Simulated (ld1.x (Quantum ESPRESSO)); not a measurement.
## Logarithmic derivatives: carbon, ultrasoft

```json
{
  "Element": "carbon",
  "Generator": "ld1.x (Quantum ESPRESSO) 7.5",
  "Type": "ultrasoft",
  "Functional": "PBE",
  "Relativity": "non-relativistic",
  "Frozen core": "[He]",
  "Valence charge": "4",
  "Reference configuration": "2s2 2p1 (charge +1)",
  "Partial waves": "2s (bound): rcut 0.70, rcutus 0.90 bohr; 2s channel at -1.6 Ry: rcut 0.70, rcutus 0.90 bohr; 2p (bound): rcut 2.40, rcutus 2.95 bohr; 2p channel at -0.75 Ry: rcut 2.40, rcutus 2.95 bohr; 3d channel at 0.3 Ry: rcut 2.30, rcutus 3.10 bohr; 3d channel at 1.55 Ry: rcut 2.30, rcutus 3.10 bohr",
  "Local potential": "all-electron potential smoothed inside 1.20 bohr (lloc = -1)",
  "Core correction": "none",
  "Augmentation charge": "PSQ, inside the norm-conserving radii"
}
```

The phase is arctan(r·u′/u) with u = r·R(r), unwrapped; energies in Ry, scanned from -4 to 5 Ry. A pole is an energy at which the radial function vanishes at the test radius. The pseudo phase is shifted by a multiple of π to meet the all-electron one at the reference energy, and phase errors are pseudo minus all-electron; the curves can meet again beyond the range given. Levels narrower than the energy grid can be missing from the lists of poles.

**Question.** For each channel, where are the poles, and over which energies does the pseudopotential scatter like the atom?

**Answer.**

```csv
channel,radius (bohr),reference energy (Ry),"poles, all-electron","poles, pseudo",unbroken range about the reference energy with phases within 0.05 rad,phase error 1 Ry above the reference energy (rad)
s,3.37,-1.89,"-1.84, 1.53","-1.84, 1.53",below -0.2,-0.000
p,3.37,-1.25,"-1.17, 1.67","-3.43, -1.17, -0.45",-1.3 to -0.6,-2.892
d,3.37,0.30,"1.10, 4.73",1.10,below 1.8,-0.000
```

The ghost test of this file was not conclusive. Its overlap operator is not positive definite in a basis up to 400 Ry (lowest eigenvalue p -1.48), so the file is unfit for use: the generalised eigenproblem breaks down once the basis is large enough, and its test numbers describe a broken file.

Phases in the d channel:

```
E (Ry)  all-electron  pseudo
 -4.00         1.418   1.418
 -3.76         1.413   1.413
 -3.52         1.407   1.407
 -3.28         1.401   1.401
 -3.04         1.393   1.393
 -2.80         1.385   1.385
 -2.56         1.376   1.376
 -2.32         1.365   1.365
 -2.08         1.353   1.352
 -1.84         1.337   1.337
 -1.60         1.318   1.318
 -1.36         1.293   1.293
 -1.12         1.261   1.260
 -0.88         1.214   1.214
 -0.64         1.142   1.141
 -0.40         1.013   1.012
 -0.16         0.727   0.726
  0.08        -0.035  -0.036
  0.32        -0.936  -0.936
  0.56        -1.299  -1.300
  0.80        -1.459  -1.459
  1.04        -1.553  -1.553
  1.28        -1.622  -1.622
  1.52        -1.685  -1.685
  1.76        -1.755  -1.760
  2.00        -1.849  -1.837
  2.24        -2.016  -1.983
  2.48        -2.424  -2.297
  2.72        -3.454  -3.107
  2.96        -4.153  -3.963
  3.20        -4.396  -4.297
  3.44        -4.509  -4.443
  3.68        -4.575  -4.523
  3.92        -4.620  -4.575
  4.16        -4.654  -4.611
  4.40        -4.681  -4.639
  4.64        -4.704  -4.661
  4.88        -4.726  -4.680
```

Run time: the calculation behind this needed 1.1 s on one thread (processor not recorded).
